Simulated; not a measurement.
A set of 12 reactions (substitution), with CCSD(T)/CBS values in kJ/mol:

```csv
reaction,ΔE
`C=CCOC(C)=O` + `CB(O)F` → `CB(F)OC(C)=O` + `C=CCO`,45.7
`FC(F)(F)C1(F)OC1(F)F` + `[OH][SnH2][F]` → `[F][SnH2][O]C(F)(F)F` + `FC1OC1(F)F`,-39.6
`CBC(C)F` + HCl → `CBC(C)Cl` + H–F,-34.8
`CB(F)O[SiH3]` + `CPC` → `CP(C)C` + `FBO[SiH3]`,25.1
`BC/C=C(/C)F` + `O[SiH2][AlH2]` → `BCO[SiH2][AlH2]` + `C=C(C)F`,73.8
`FC(S)[TeH]` + H₂S → `FC(S)S` + H₂Te,13.5
`[SiH3]C[AsH][SiH3]` + `OBF` → `FBOC[SiH3]` + `[SiH3][AsH2]`,82.5
`COB(OC)OC` + `C[O][Sn][OH]` → `C[O][Sn][O]C` + `COB(O)OC`,9.8
`CCCO[SiH3]` + `N1[SiH2][AsH]1` → `C[As]1N[SiH2]1` + `CCO[SiH3]`,-16.1
`O=C[O][GeH3]` + `C=CCO` → `C=CCOC=O` + `[OH][GeH3]`,4.9
`F/C(Br)=C\[SiH3]` + H₂S → `F/C(S)=C\[SiH3]` + HBr,-16.4
`CC(C)[NH][Hf]([F])([Cl])[Cl]` + `CC(C)[O][Ti]([OH])([OH])[OH]` → `CC(C)[O][Ti]([OH])([OH])[O]C(C)C` + `[NH2][Hf]([F])([Cl])[Cl]`,-1.3
```

Calculated with an electronic-structure code (gas phase, PBE0-D4/def2-TZVP geometries, no zero-point term in ΔE). CCSD(T)/CBS is the MP2 limit (def2-TZVPP, def2-QZVPP) plus CCSD(T) − MP2 in def2-TZVPP, frozen cores. This one scheme is used for every species. Double bonds are as drawn, so ΔE can hold a change between cis and trans. Functionals use def2-TZVPP. B3LYP here is the variant with VWN-RPA as its local correlation; programs differ in this. Elements past krypton have def2 core potentials. For As, Br, Ge, Hf, Sn, Te, Ti outer-core shells are correlated without core-valence functions, which leaves a few kJ/mol of doubt a bond. Scalar relativity is left out up to krypton. One conformer a species, not always the lowest. Close contacts that the SMILES don't draw, and that count in the energies: Cl···B 2.30 Å in `CBC(C)Cl`.

Give the mean, mean absolute and largest difference (level minus CCSD(T)/CBS, kJ/mol) for: PBE-D4, r2SCAN-D4, PBE0-D4, B3LYP-D4, ωB97X-V, ωB97M-V, B2PLYP, PBE, r2SCAN, PBE0, CCSD(T)/def2-TZVPP, MP2/def2-QZVPP, SCS-MP2/def2-QZVPP, HF/CBS(def2). (Best estimate.)

Computed: 
| level | mean | mean absolute | largest |
| --- | --- | --- | --- |
| PBE-D4 | -0.2 | 2.9 | -6.8 |
| r2SCAN-D4 | 0.0 | 3.6 | 10.4 |
| PBE0-D4 | -0.5 | 3.1 | -6.6 |
| B3LYP-D4 | -2.3 | 5.3 | 13.7 |
| ωB97X-V | -0.9 | 4.8 | 17.8 |
| ωB97M-V | -0.4 | 3.4 | 12.0 |
| B2PLYP | -0.9 | 3.7 | 12.8 |
| PBE | 0.0 | 3.7 | -11.3 |
| r2SCAN | 0.1 | 3.8 | 11.8 |
| PBE0 | -0.2 | 4.0 | 10.1 |
| CCSD(T)/def2-TZVPP | 0.3 | 1.6 | 4.0 |
| MP2/def2-QZVPP | 1.6 | 5.2 | 15.3 |
| SCS-MP2/def2-QZVPP | 0.2 | 1.5 | 2.9 |
| HF/CBS(def2) | -5.2 | 13.5 | 37.5 |

The largest T1 diagnostic in the set is 0.021, for `CC(C)[O][Ti]([OH])([OH])[OH]` (customary mark 0.02).

CCSD(T)/CBS is a level of theory with its own doubt, and the functionals carry their triple-zeta basis error, so these figures describe this set and don't rank the functionals.

Wall-clock times of runs on species here (2 to 27 atoms): PBE-D4/def2-TZVPP single point (46 runs), 0.2 to 9.5 s each on 2 to 10 threads, plus one NVIDIA H100 GPU for 7 of the runs; B97M-V/def2-TZVPP single point (36 runs), 0.45 to 14 s each on 2 to 10 threads, plus one NVIDIA H100 GPU for 5 of the runs; wB97M-V/def2-TZVPP single point (46 runs), 0.55 to 22 s each on 2 to 10 threads, plus one NVIDIA H100 GPU for 7 of the runs; PBE0-D4/def2-TZVP vibrational analysis (34 runs), 1.2 s to 3.2 min each on 2 to 4 threads, plus one NVIDIA H100 GPU for 3 of the runs. They ran on various AMD EPYC, Arm Neoverse and Intel Xeon processors (where recorded). Some hosts and some GPUs were shared, and the program was a development build.
